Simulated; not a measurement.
Reactions of C3H4BF, SMILES `BC1=CC1F`.

Gas-phase electronic energies from the program, PBE0-D4/def2-TZVP geometries. CCSD(T)/CBS is the MP2 limit (def2-TZVPP, def2-QZVPP) plus CCSD(T) − MP2 in def2-TZVPP, frozen cores. This one scheme is used for every species. DFT in def2-TZVPP. For Br, Ge, Se outer-core shells are correlated without core-valence functions, which leaves a few kJ/mol of doubt a bond. Scalar relativity is left out up to krypton. Each species was taken in one conformer, which may not be the lowest.

```json
{"reaction": "`BC1=CC1F` + `C[SeH]` → `B[SeH]` + `CC1=CC1F`", "CCSD(T)/CBS(def2) (eV)": "-0.89"}
{"reaction": "`BC1=CC1F` + `B1COCO1` → `BC1BOCO1` + `FC1C=C1`", "CCSD(T)/CBS(def2) (eV)": "0.22"}
{"reaction": "`BC1=CC1F` + HBr → `FC1C=C1Br` + BH₃", "CCSD(T)/CBS(def2) (eV)": "1.06"}
{"reaction": "`BC1=CC1F` + `COC=N` → `BOC=N` + `CC1=CC1F`", "CCSD(T)/CBS(def2) (eV)": "-1.45"}
{"reaction": "`BC1=CC1F` + CH₃SH → `BS` + `CC1=CC1F`", "CCSD(T)/CBS(def2) (eV)": "-1.01"}
{"reaction": "`BC1=CC1F` + `O=CSS` → `BSC=O` + `FC1C=C1S`", "CCSD(T)/CBS(def2) (eV)": "?"}
{"reaction": "`BC1=CC1F` + `NC(=O)S` → `BNC(=O)S` + `FC1C=C1`", "CCSD(T)/CBS(def2) (eV)": "-0.90"}
{"reaction": "`BC1=CC1F` + `CC(O)F` → `BOC(C)F` + `FC1C=C1`", "CCSD(T)/CBS(def2) (eV)": "?"}
{"reaction": "`BC1=CC1F` + `S[CH2][GeH3]` → `BS[CH2][GeH3]` + `FC1C=C1`", "CCSD(T)/CBS(def2) (eV)": "?"}
{"reaction": "`BC1=CC1F` + `COC(O)S` → `BSC(O)OC` + `FC1C=C1`", "CCSD(T)/CBS(def2) (eV)": "-0.73"}
```

Task: Fill in the missing values. (Best estimate.)

Result: The calculation gave: `BC1=CC1F` + `O=CSS` → `BSC=O` + `FC1C=C1S`: -0.64 eV; `BC1=CC1F` + `CC(O)F` → `BOC(C)F` + `FC1C=C1`: -1.00 eV; `BC1=CC1F` + `S[CH2][GeH3]` → `BS[CH2][GeH3]` + `FC1C=C1`: -0.71 eV.

Largest T1 diagnostic: 0.018, for `BSC=O`.

Wall-clock times of runs on species here (2 to 13 atoms): PBE0-D4/def2-TZVPP single point (25 runs), 0.35 to 10 s each on 2 to 4 threads, plus one NVIDIA H100 GPU for one of the runs; PBE0-D4/def2-TZVP vibrational analysis (19 runs), 3.5 s to 3.9 min each on 2 to 4 threads. They ran on various AMD EPYC, Arm Neoverse and Intel Xeon processors (where recorded). Some hosts and some GPUs were shared, so the times are rough. The program was a development build.
